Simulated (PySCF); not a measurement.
# Computed structure and properties of Ce(NO3)4

System: Ce(NO3)4 (singlet; a saddle point, relaxed within its symmetry); start: template (D2d). Method: PySCF 2.14.0, RKS BP86, Ce lcecp-2-SVP with ECP46, O def2-SVP, N def2-SVP; non-relativistic Hamiltonian with scalar-relativistic core potentials where named; density fitting; no spin-orbit coupling.

Input of the relaxation:

```python
mol = gto.M(atom='''
Ce    -0.00000    -0.00000     0.00000
O      1.24230     0.47860     2.00590
O      1.24230     2.00590     0.47860
N      1.63490     1.63490     1.63490
O      2.33920     2.33920     2.33920
O     -1.24230    -0.47860     2.00590
O     -1.24230    -2.00590     0.47860
N     -1.63490    -1.63490     1.63490
O     -2.33920    -2.33920     2.33920
O      1.24230    -2.00590    -0.47860
O      1.24230    -0.47860    -2.00590
N      1.63490    -1.63490    -1.63490
O      2.33920    -2.33920    -2.33920
O     -1.24230     2.00590    -0.47860
O     -1.24230     0.47860    -2.00590
N     -1.63490     1.63490    -1.63490
O     -2.33920     2.33920    -2.33920''',
    basis={'Ce': 'lcecp-2-SVP', 'O': 'def2-SVP', 'N': 'def2-SVP'},
    ecp={'Ce': 'lcecp-2-SVP'},
    charge=0, spin=0)
mf = dft.RKS(mol, xc='B88,P86')
mf.grids.atom_grid = (50, 194)  # f atoms: unpruned, at least (60, 302)
mf = mf.density_fit()  # fitting sets: Ce AutoAux, O def2-universal-JKFIT, N def2-universal-JKFIT
mf.conv_tol = 1e-08; mf.max_cycle = 55
mf.kernel(dm0)  # dm0: converged density of the start geometry
# quasi-Newton relaxation in Cartesian coordinates to a largest gradient under 0.00045 Eh/bohr, steps kept in the point group
```

Run from Python with OMP_NUM_THREADS=4; the lines above give its settings. Where DIIS fails, smearing, a level shift and second-order steps follow.
It took 5.9 min on 4 threads of AMD EPYC 7R43 64-Core Processor (Zen 3) (shared host), from the converged density of the start.

Course of the relaxation:

```tsv
step	energy above end (eV)	largest force component within the symmetry (eV/Å)
0	0.5620	2.026
1	0.2459	0.274
2	0.1985	0.258
3	0.1634	0.448
4	0.1052	0.360
5	0.0619	0.176
6	0.0345	0.090
7	0.0162	0.121
8	0.0074	0.084
9	0.0030	0.044
10	0.0007	0.025
11	-0.0002	0.015
12	-0.0001	0.010
13	0.0000	0.016
14	0.0000	0.001
```

Relaxed geometry (D2d):

```xyz
17

Ce    0.0000    0.0000    0.0000
O     1.4386    0.3447    1.8832
O     1.4386    1.8832    0.3447
N     1.9402    1.4861    1.4861
O     2.7645    2.0992    2.0992
O    -1.4386   -0.3447    1.8832
O    -1.4386   -1.8832    0.3447
N    -1.9402   -1.4861    1.4861
O    -2.7645   -2.0992    2.0992
O     1.4386   -1.8832   -0.3447
O     1.4386   -0.3447   -1.8832
N     1.9402   -1.4861   -1.4861
O     2.7645   -2.0992   -2.0992
O    -1.4386    1.8832   -0.3447
O    -1.4386    0.3447   -1.8832
N    -1.9402    1.4861   -1.4861
O    -2.7645    2.0992   -2.0992
```

```tsv
contact	Å
Ce1–O2 (NO3)	2.395
Ce1–O6 (NO3)	2.395
Ce1–O10 (NO3)	2.395
Ce1–O14 (NO3)	2.395
```

On the finer grid (75, 302):

```yaml
HOMO: not given (4f levels lie in the core)
LUMO: not given (4f levels lie in the core)
Dipole_about_the_centre_of_mass: 0.00 D
Set_of_Mulliken_populations_of_Ce1_outside_the_core_potential: s 2.28, p 6.23, d 1.86, f 0.15
D3_BJ_dispersion_energy_not_in_the_energies: -0.889 eV
```

| atom | Mulliken (e) | Löwdin (e) | spin (e) |
| --- | --- | --- | --- |
| Ce1 | 1.48 | 0.83 | 0.00 |
| O2 | -0.32 | -0.23 | 0.00 |
| O3 | -0.32 | -0.23 | 0.00 |
| N4 | 0.38 | 0.32 | 0.00 |
| O5 | -0.10 | -0.08 | 0.00 |
| O6 | -0.32 | -0.23 | 0.00 |
| O7 | -0.32 | -0.23 | 0.00 |
| N8 | 0.38 | 0.32 | 0.00 |
| O9 | -0.10 | -0.08 | 0.00 |
| O10 | -0.32 | -0.23 | 0.00 |
| O11 | -0.32 | -0.23 | 0.00 |
| N12 | 0.38 | 0.32 | 0.00 |
| O13 | -0.10 | -0.08 | 0.00 |
| O14 | -0.32 | -0.23 | 0.00 |
| O15 | -0.32 | -0.23 | 0.00 |
| N16 | 0.38 | 0.32 | 0.00 |
| O17 | -0.10 | -0.08 | 0.00 |

The large-core potential holds the 4f shell empty.

On the grid (50, 194), as all that follows. Harmonic modes: 4 unstable, so a saddle point once the symmetry is let go (counted below −25 cm⁻¹); lowest -120 cm⁻¹ (negative: unstable), highest 1701 cm⁻¹, zero-point energy 1.660 eV.

Taking off one NO3 (charge -1, singlet; the rest: singlet) in vacuum, both parts rigid, costs 9.19 eV; the small basis without counterpoise inflates it. Most of it is the attraction of opposite charges; other ways to part are cheaper, and one spin state was tried for the rest.

Rigid scan of NO3 along the line from its metal:

(distance to the donors' midpoint (Å), energy (eV)): (1.83, 0.914), (1.93, 0.358), (2.03, 0.078), (2.13, 0.000), (2.23, 0.065), (2.33, 0.227), (2.53, 0.717), (2.83, 1.586)

One start shape was tried, so this needn't be the lowest isomer.
